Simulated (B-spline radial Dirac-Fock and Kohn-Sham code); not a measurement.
**Two-hole binding energies of Bh⁴⁺**

System: the Bh⁴⁺ ion, 1s2 2s2 2p6 3s2 3p6 3d10 4s2 4p6 4d10 4f14 5s2 5p6 5d10 5f14 6s2 6p6 6d3 (predicted ground configuration).

The run's input, task.json:

```json
{"items": [{
  "Z": 107,
  "q": 4,
  "cfg": [[1, 0, 2], [2, 0, 2], [2, 1, 6], [3, 0, 2], [3, 1, 6], [3, 2, 10], [4, 0, 2], [4, 1, 6], [4, 2, 10], [4, 3, 14], [5, 0, 2], [5, 1, 6], [5, 2, 10], [5, 3, 14], [6, 0, 2], [6, 1, 6], [6, 2, 3]],
  "A": 270,
  "rrms": 5.9733,
  "do": ["binding", "quiet", "double"]
}]}
```

Launch: `python xray_run.py task.json out`

These are calculated numbers from a radial B-spline solver; the model is Dirac-Fock (average of configuration) total-energy differences with a finite nucleus, the Breit interaction including its frequency dependence, and self-energy and vacuum-polarisation corrections. U is the two-hole binding energy less the two single-hole energies, the effective repulsion of the holes after relaxation. Each two-hole energy is an average over J within one jj subconfiguration.

```
          holes  E(a) (eV)  E(b) (eV)  E(ab) (eV)  U (eV)
           1s⁻²   168887.1   168887.1    340554.8  2780.7
   1s⁻¹ 3p1/2⁻¹   168887.1     8574.7    177732.8   271.1
2p1/2⁻¹ 2p3/2⁻¹    32783.6    24501.0     57714.2   429.5
   2s⁻¹ 3p3/2⁻¹    33828.8     6579.2     40561.5   153.5
2p1/2⁻¹ 3d3/2⁻¹    32783.6     5844.2     38803.4   175.6
2p3/2⁻¹ 3p1/2⁻¹    24501.0     8574.7     33261.5   185.8
2p3/2⁻¹ 3d5/2⁻¹    24501.0     5487.3     30146.7   158.4
        3p1/2⁻²     8574.7     8574.7     17291.5   142.1
        3d5/2⁻²     5487.3     5487.3     11096.7   122.1
        4d3/2⁻²     1440.4     1440.4      2927.8    46.9
4d3/2⁻¹ 4d5/2⁻¹     1440.4     1345.3      2832.6    46.9
5p1/2⁻¹ 5p3/2⁻¹      581.8      430.0      1037.9    26.1
        5d3/2⁻²      282.4      282.4       589.2    24.4
        5d5/2⁻²      260.0      260.0           ?       ?
```

Q: Give the missing two-hole energy and U.

A: E(ab) = 544.0 eV and U = 24.0 eV.
